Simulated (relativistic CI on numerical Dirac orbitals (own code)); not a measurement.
Calculated at this level of theory: Dirac-Coulomb-Breit CI, KLI orbitals optimised for each configuration, model QED (radiative potential, 1s self-energy scaled to tabulated hydrogen-like ionisation energies), unscaled Slater integrals (own radial code, finite nucleus).

The strongest absorption lines from the ground level of an ion, among the configurations computed and to levels below about 6650 eV (vacuum wavelength in Å, gf): 2.2376 (0.3), 2.2489 (1.2), 2.2526 (0.3), 4.1240 (1.5), 4.1578 (1.3), 4.1681 (1.8), 13.311 (1), 13.415 (0.51).

(1) Which ion is it?
A. Ts100+
B. Mt94+
C. Mt90+
D. Mt92+

## Answers

(1) D. Mt92+ has 17 electrons and the ground level 3s2.3p5 2P°_3/2; the strongest line goes to 3s2.3p4.3d 2D_5/2. The pattern of lines fixes the number of electrons, and along that sequence the line energies rise steadily with the charge (about as its square where n changes within one kind of shell, about linearly where n is kept but much faster in heavy ions where fine structure, which grows about as Z⁴, sets the gap, and irregularly where shells cross), which fixes Z. Configurations outside the model, such as inner-shell arrays, can give stronger lines. At this charge energies of transitions that change n are usually good to better than 1 %, and those within a shell (Δn = 0) to a few per cent.

LS names give the leading component of a level, which can be under half, so a name can repeat, a term be missing and a line seem to break the LS rules.

The calculation behind this needed 1.4 s on one thread of Arm Neoverse V2. The host was shared with other jobs, which can slow a run.
